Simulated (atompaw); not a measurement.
## Building the PAW (atompaw) potential for Ga (Z = 31) (PBEsol, scalar-relativistic).

gallium (Ga), PAW, made with atompaw 4.2.0.5 (PBEsol, scalar-relativistic). Core [Ne] 3s2, reference 3p6 3d10 4s1 4p0 (charge +2). Waves: 4s (bound): rc 1.70 bohr; 4s channel at 2 Ry: rc 1.70 bohr; 3p (bound): rc 0.90 bohr; 4p (bound, empty): rc 1.05 bohr; 3d (bound): rc 0.65 bohr; 3d channel at -2.55 Ry: rc 0.65 bohr. Local part: ultrasoft scheme with l = 3 at 0.5 Ry, radius 1.50 bohr. Core correction: smooth core density matched at 0.90 bohr. Augmentation charge: besselshape compensation charge, radius 1.65 bohr; PAW radius 1.70 bohr; waves and projectors: custom rrkj gramschmidtortho.

All-electron outer shells of the reference configuration (PBEsol, scalar-relativistic, ld1.x):

| shell | level (eV) | outermost node (bohr) | outermost maximum (bohr) |
| --- | --- | --- | --- |
| 3s | -168.13 | 0.27 | 0.56 |
| 3p | -119.04 | 0.24 | 0.56 |
| 3d | -39.39 | – | 0.53 |
| 4s | -26.03 | 0.80 | 1.78 |
| 4p | -17.65 | 0.86 | 2.12 |

(1) Estimate the cutoffs (Ry, on a coarse ladder) from which the occupation-weighted sum of valence levels, in a spherical-Bessel basis at the reference potential, stays within 10 and 1 mRy of its value at 400 Ry.

(2) What does a ghost test show?

(3) Is the overlap operator S = 1 + Σ q|β⟩⟨β| positive definite (Bessel basis up to 400 Ry)?

(4) Which valence shell sets the plane-wave cutoff?

Answers

(1) over 300 Ry and over 300 Ry.

(2) No extra level below or beside the all-electron valence levels (s, p, d, f tested).

(3) Yes: its lowest eigenvalue is 0.17 (p channel).

(4) 3d: its level needs over 300 Ry to come within 1 mRy, against 160 Ry for 3p.

Timing: the atompaw run behind this took 2.8 s of wall time on one thread (processor not recorded).
